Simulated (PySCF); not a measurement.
# What settings do to a single point of [Gd(N2)2]3+

The sound run of [Gd(N2)2]3+ (singlet in the valence; each metal's 4f electrons, 7 of them, lie in its core potential, out of spins and levels) uses PySCF 2.14.0, RKS B3LYP, Gd lcecp-1-SVP with ECP53, N def2-SVP; non-relativistic Hamiltonian with scalar-relativistic core potentials where named; density fitting; no spin-orbit coupling, grid (50, 194), threshold 1e-8 Eh and 55 cycles, at the relaxed geometry:

```xyz
5

Gd    0.0000    0.0000    0.0000
N     0.0000    0.0000    2.4839
N     0.0000    0.0000    3.5918
N     0.0000    0.0000   -2.4839
N     0.0000    0.0000   -3.5918
```

There Gd1 has a Mulliken charge of 2.48 e and the dipole about the centre of mass is 0.00 D. Each run below changes one thing and starts from free metal ions and neutral atoms unless it says otherwise; with 55 cycles, smearing, a level shift and second-order steps follow where DIIS fails, and their cycles count. Energy shifts count from the sound run. On f atoms grids over 110 angular points are at least (60, 302).

```csv
change,outcome,cycles,energy shift (eV),largest force component (eV/Å),charge on Gd1 (e),dipole about the centre of mass (D)
"spin (2S) set to 1, limit 87 cycles",refused,–,–,–,–,–
"start from the bare core Hamiltonian, limit 92 cycles",converged,90,0.0000,0.00,2.48,0.00
"grid (40, 110)",converged,9,0.0004,0.03,2.48,0.00
```

**Question.** How does the run with this change end: threshold 1e-06?

**Answer.** outcome converged, cycles 7, energy shift (eV) 0.0000, largest force component (eV/Å) 0.00, charge on Gd1 (e) 2.48, dipole about the centre of mass (D) 0.00.

Forces carry noise of the integration grid, about 0.01 to 0.03 eV/Å.

A frequency check found unstable modes (2, the lowest at -39 cm⁻¹), so the relaxed geometry is a saddle point, or these are noise. An lcecp potential fixes the number of 4f electrons, so in runs with it no electron can move into or out of that shell.

Run times: 5 of the runs behind this (PySCF; inputs of 5 atoms) took 2 to 12 s of wall time each (median 8.4 s), on 2 threads of Arm Neoverse V2. The hosts were shared, so the times are rough.
